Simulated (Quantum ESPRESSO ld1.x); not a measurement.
Results of a calculation; reference values are marked as such.
Rn3+, configuration [Hg] 6p3.

Code: ld1.x of Quantum ESPRESSO 7.5. Model: scalar-relativistic Kohn-Sham, LDA (Slater exchange, Perdew-Wang correlation), spin-polarised, spherical densities, point nucleus; open shells are filled with parallel spins first.

Energy parts (eV):
part                      energy
total                  -640613.8
kinetic                 735042.4
electron-nucleus      -1605533.6
Hartree                 240936.6
exchange-correlation    -11059.3

Orbitals (lengths in bohr, moments of r in powers of bohr; r(90%) holds 90 % of the orbital's charge):
orbital  occ.  eigenvalue (eV)      <r^2>  r(90%)
1s up       1         -98609.2  0.0003151  0.0277
1s down     1         -98609.1  0.0003151  0.0277
2s up       1         -17983.4   0.004752  0.0985
2s down     1         -17983.4   0.004752  0.0985
2p up       3         -15253.5   0.004121  0.0948
2p down     3         -15253.4   0.004121  0.0948
3s up       1         -4433.95    0.03049   0.240
3s down     1         -4433.89    0.03049   0.240
3p up       3         -3662.45    0.03199   0.248
3p down     3         -3662.39    0.03199   0.248
3d up       5         -2923.81    0.02653   0.233
3d down     5         -2923.75    0.02653   0.233
4s up       1         -1080.27     0.1436   0.511
4s down     1         -1080.19     0.1436   0.511
4p up       3         -827.726     0.1657   0.552
4p down     3         -827.631     0.1656   0.552
4d up       5         -550.729     0.1834   0.592
4d down     5         -550.625     0.1834   0.592
4f up       7         -248.597     0.1963   0.639
4f down     7         -248.486     0.1962   0.639
5s up       1         -233.300     0.6596    1.09
5s down     1         -233.065     0.6592    1.09
5p up       3         -159.261     0.8512    1.25
5p down     3         -158.990     0.8489    1.24
5d up       5         -77.6816      1.316    1.59
5d down     5         -77.1535      1.298    1.57
6s up       1         -52.1091      3.515    2.52
6s down     1         -50.1954      3.475    2.51
6p up       3         -35.7499      5.165    3.07
6p down     0         -33.6016      5.230    3.11

The highest occupied level is 6p up at -35.750 eV. Spin moment in Bohr magnetons: 3. The density falls to 0.001 e/bohr^3 at r = 3.76 bohr.

The run behind this took 0.89 s of wall time on one thread (processor not recorded).
